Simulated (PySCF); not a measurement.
Computed with PySCF with CAM-B3LYP-D3(BJ)/def2-TZVP // CAM-B3LYP-D3(BJ)/def2-SVP. Isolated molecules, 0 K electronic values unless said otherwise. One relaxed conformer stands for a flexible species; it need not be the lowest. Excitations are Tamm–Dancoff values on a coarser integration grid. The basis has no diffuse functions, so Rydberg states are missing or too high.

Reference species (SMILES): `O=C[C@]12CC[C@H](CC1)C2` (O–C–C–C torsion 131°) (neutral, multiplicity 1).

| Quantity | Result |
|---|---|
| HOMO | -8.72 eV |
| T1 excitation (TDA) | 3.70 eV |

Changed species: `O=C[C@H]1[C@H]2CC[C@@H]1CC2` (O–C–C–C torsion 1°).

Question: Predict the effect on the HOMO and T1 excitation (TDA).

Answer: the HOMO falls by 0.03 eV, to -8.75 eV; the T1 excitation (TDA) drops by 0.04 eV, to 3.66 eV.
